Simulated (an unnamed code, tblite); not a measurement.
Ligand exchange: CH2BrI + GeH3Br → CH3I + GeH2Br2

Species: CH2BrI (bromoiodomethane) `BrCI`, singlet; GeH3Br `[GeH3][Br]`, singlet; CH3I (methyl iodide) `CI`, singlet; GeH2Br2 `[Br][GeH2][Br]`, singlet. The partners trade Br for H: C–Br and Ge–H bonds give way to C–H and Ge–Br.

Shapes, held fixed at every level: PBE0-D4/def2-TZVP. Programs: unnamed code, tblite 0.8.0. The zero-point and thermal change to 298 K, harmonic and unscaled (PBE0-D4/def2-TZVP), is +7.7 kJ/mol.

```tsv
level	kind	ΔH(298 K) (kJ/mol)	less CCSD(T)/def2-TZVPP	core time (sum over the molecules)
GFN2-xTB	semi-empirical	-164.3	-22.9	–
r2SCAN-D4/def2-TZVPP	meta-GGA	-146.4	-5.0	27 s
B3LYP-D4/def2-TZVPP	global hybrid	-143.6	-2.2	26 s
BHLYP-D4/def2-TZVPP	global hybrid	-151.4	-10.0	20 s
wB97M-V/def2-TZVPP	range-separated hybrid	-144.8	-3.4	64 s
B2PLYP/def2-TZVPP	double hybrid	-144.2	-2.8	30 s
MP2/def2-SVP	perturbation theory	-148.2	-6.8	–
MP2/def2-TZVPP	perturbation theory	-143.1	-1.7	–
CCSD(T)/def2-TZVPP	coupled cluster or CI	-141.4	0.0	2.8 min
```

The highest level, CCSD(T)/def2-TZVPP, gives ΔH(298 K) = -141.4 kJ/mol; the levels span -164.3 to -141.4. The column of differences is taken from that level and isn't an error. No measured value is set beside it here. For atoms past krypton def2 sets carry core potentials with scalar relativity. Relativity is left out for Br, Ge. Outer-core shells of Br, Ge, I are correlated, in sets that cover them unevenly. Core time is wall time times threads, on shared x86 and Arm servers, and rough.

Time and hardware: 45 timed runs behind this, on 1 to 4 threads of various Arm Neoverse and Intel Xeon processors (where recorded). For example: PBE0-D4/def2-TZVP vibrational analysis in the unnamed code (4 runs, 5 atoms), 15 to 32 s each on 2 to 4 threads. Each time covers all that its run computed. Some hosts were shared, and the unnamed code was a development build.
